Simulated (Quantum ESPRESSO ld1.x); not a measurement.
Results of a calculation; reference values are marked as such.
The neptunium ion Np23+, 70 electrons, occupied as [Xe] 4f14 5d2. Level of theory: Dirac Kohn-Sham, LDA (Slater exchange, Perdew-Zunger correlation), spin-unpolarised, spherical densities, point nucleus; open shells are shared between the two j in proportion to 2j + 1 (ld1.x of Quantum ESPRESSO 7.5).

Normalised radial functions P(r) = r R(r) (large component), r in bohr:

r	4d5/2	5d5/2
0.0008051	0.0000	0.0000
0.001048	0.0000	0.0000
0.001376	0.0001	0.0000
0.001792	0.0002	0.0001
0.002333	0.0004	0.0002
0.003038	0.0008	0.0004
0.003987	0.0018	0.0010
0.005192	0.0037	0.0020
0.006761	0.0076	0.0041
0.008874	0.0158	0.0085
0.01156	0.0316	0.0169
0.01505	0.0615	0.0330
0.01975	0.1183	0.0634
0.02572	0.2140	0.1145
0.03349	0.3672	0.1960
0.0436	0.5870	0.3118
0.05723	0.8616	0.4537
0.07453	1.0917	0.5649
0.09704	1.1271	0.5603
0.1274	0.7646	0.3293
0.1659	-0.0381	-0.1290
0.216	-1.0504	-0.6317
0.2835	-1.7908	-0.8111
0.3691	-1.8222	-0.3771
0.4807	-1.2717	0.5004
0.6259	-0.6026	1.2413
0.8215	-0.1739	1.3157
1.07	-0.0293	0.8080
1.393	-0.0024	0.2830
1.828	-0.0001	0.0474
2.381	0.0000	0.0035

4d5/2: eigenvalue -1266.7 eV, 1 radial node at r = 0.164 bohr, <r> = 0.353 bohr, 90 % of the charge inside 0.522 bohr. 5d5/2: eigenvalue -570.32 eV, 2 radial nodes at r = 0.155, 0.417 bohr, <r> = 0.758 bohr, 90 % of the charge inside 1.07 bohr.

The run behind this needed 1.6 s (wall time) on one thread (processor not recorded).
